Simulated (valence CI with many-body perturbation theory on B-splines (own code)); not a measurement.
The numbers below are computed, except where a source is named.
## Fr24+: magnetic and hyperfine properties of the levels

Level of theory: relativistic CI+MBPT: three valence electrons over a frozen Dirac-Fock core [Kr] 4d10 4f14, radial functions for each j: 11 s, 11 p, 9 d, 7 f, 5 g, 2 h, 1 i, with the one-electron correlation potential Σ1 (screened to all orders), the two-electron term Σ2, the three-electron term Σ3, Breit, model QED; selected single and double excitations, second order for the rest (own B-spline code, finite nucleus).

No measured spectrum was set against this ion. As an estimate, levels hold to about 250 cm⁻¹ or 0.2 % of their energy and the worst to 1 %, as in measured heavy ions of charge 2 to 7. The list stops below the first excitations out of the core.

A/g_I is the dipole constant over the nuclear g factor μ/I (μ in nuclear magnetons, uniformly magnetised nucleus), B/Q the quadrupole constant per barn. Both hold the static response of the core; the bare values leave it out. Large factors of s and p1/2 electrons are usually good to 5 to 10 %; those of open d and f shells near neutrality can be off by tens of per cent, and small factors of p3/2, d and f electrons come from cancelling terms and can be off by a factor of two or in sign, in half-filled shells by more. B is blank for J = 1/2, where it vanishes, and for nearly pure S terms. Energies count from the lowest level.

Levels are named by their leading jj configuration (3d3/2^4 stands for four electrons in 3d with j = 3/2), which in mixed levels can hold well under half, so a name can repeat and another be missing. Letters in brackets count levels of one name in rising energy.

```tsv
Level	E (eV)	g	A/g_I (MHz)	A/g_I bare	B/Q (MHz/b)	B/Q bare
(5s^2 5p1/2) J=1/2	0.00	0.663	272000	261000		
(5s^2 5p3/2) J=3/2	47.59	1.332	22400	20400	48600	45800
(5s 5p1/2^2) J=1/2	56.26	2.207	828000	791000		
(5s 5p1/2 5p3/2) J=3/2 [a]	96.93	1.662	191000	182000	39900	37500
(5s 5p1/2 5p3/2) J=5/2	101.46	1.365	236000	225000	30300	28400
(5s 5p1/2 5p3/2) J=3/2 [b]	107.51	0.981	-3620	-4100	34300	32400
```

The run behind this needed 1.7 min (wall time) on one thread of Arm Neoverse V1. The host was shared with other jobs, which can slow a run.
